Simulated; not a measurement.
Reaction (ligand exchange at the In–C bond): `C[CH](F)[InH2]` + `C[S][AlH][OH]` → `C[S][AlH][O][InH2]` + `CCF`

Program: an electronic-structure code. Geometries: PBE0-D4/def2-TZVP. ΔE: electronic, gas phase. CCSD(T)/CBS adds triple-zeta CCSD(T) − MP2 to the extrapolated MP2 energy (def2 sets, frozen cores). Functionals use def2-TZVPP. B3LYP here is the variant with VWN-RPA as its local correlation; programs differ in this. HSE06 is defined as in plane-wave codes. def2 core potentials past Kr. For In outer-core shells are correlated without core-valence functions, which leaves a few kJ/mol of doubt a bond. One conformer a species, not always the lowest.

| level | ΔE (kcal/mol) |
| --- | --- |
| PBE-D4 | -21.8 |
| B3LYP | -24.6 |
| HSE06 | -22.7 |
| SCS-MP2/def2-QZVPP | -26.6 |

Task: What does CCSD(T)/CBS give? (Best estimate.)

Result: Computed: -25.3 kcal/mol. The listed levels differ from it by 3.5, 0.7, 2.6, -1.3 kcal/mol.

Largest T1 diagnostic among the species: 0.015.

At CCSD(T), def2-SVP lies −3.2 kcal/mol from the extrapolated value and def2-TZVPP +0.3 kcal/mol. From PBE to PBE0 (25 % exact exchange), in def2-TZVPP and without D4, ΔE moves by −1.0 kcal/mol.

CCSD(T)/CBS has its own doubt, a few kJ/mol and more with outer-core shells, so smaller differences from it don't rank the levels.

Wall-clock times of runs on species here (8 to 11 atoms): PBE-D4/def2-TZVPP single point (4 runs), 1.6 to 4 s each; PBE0-D4/def2-TZVP vibrational analysis (4 runs), 30 s to 3.6 min each. They ran on 2 to 4 threads of Arm Neoverse V1 or Intel Xeon at 2.6 GHz (where recorded). Some hosts were shared, and the program was a development build.
